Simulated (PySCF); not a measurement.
# Calculated NMR data

- shieldings: GIAO PBE0/pcSseg-1
- geometry from GFN2-xTB
- program: PySCF 2.14.0 with density-fitted response routines
- a single conformation, non-relativistic, one averaged value for each set of equivalent atoms, in vacuum

Shifts are taken against calculated references (same method and geometry level): 1H (31.72 ppm) and 13C (186.93 ppm) vs TMS. Splittings of carbon signals by F and P are missing where no couplings were computed. Where no couplings were computed, multiplicities follow the n + 1 count of equivalent neighbours, and m marks all less simple cases (inequivalent or close neighbours, rings, F or P nearby). Shifts are as computed. Against solution values, carbons near 30 ppm lie about +3 ppm off and those near 130 ppm about +5 ppm. Of 1211 compounds with measured shifts, 218 miss one by over three times the rms of a fit or turn the order of signals round; such compounds aren't used in these exercises. OH and NH positions are gas-phase values without hydrogen bonding to other molecules.

Compound 1 (C6H10F3N). 1H NMR (600 MHz, computed): δ 3.28 (m, 1H), 3.04 (m, 1H), 2.62 (m, 1H), 2.01 (m, 1H), 1.86 (m, 1H), 1.46 (m, 1H), 1.44 (m, 1H), 1.21 (m, 1H), 1.06 (m, 1H), 0.23 (br s, 1H). 13C{1H} NMR (computed): δ 135.1, 63.1, 50.4, 31.4, 30.3, 27.8. Structure: `[C@@H]1(C(F)(F)F)CCCCN1`.

Compound 2 (C4H5FNP). 1H NMR (600 MHz, computed): δ 8.07 (br s, 1H), 6.64 (m, 1H), 2.54 (m, 3H). 13C{1H} NMR (computed): δ 195.4 (C), 145.7 (C), 116.2 (CH), 18.9 (CH3). Structure: `Cc1c[nH]c(F)p1`.

Compound 3 (C8H12). 1H NMR (600 MHz, computed): δ 6.80 (m, 1H), 6.38 (d, 1H), 5.98 (m, 1H), 5.73 (m, 1H), 5.50 (m, 1H), 5.49 (br s, 1H), 5.24 (br s, 1H), 2.06 (m, 2H), 0.96 (t, 3H). 13C{1H} NMR (computed): δ 154.3 (C), 147.2 (CH), 145.4 (CH), 133.9 (CH), 124.5 (CH2), 124.1 (CH2), 27.5 (CH2), 16.3 (CH3). Structure: `C=CC(=C)/C=C\CC`.

Run times: 3 timed runs behind this (PBE0/pcSseg-1 NMR shielding; inputs of 12 to 20 atoms) took 40 to 58 s of wall time each, on one thread of Arm Neoverse V1 (where recorded). Some hosts were shared with other jobs, which can slow a run.
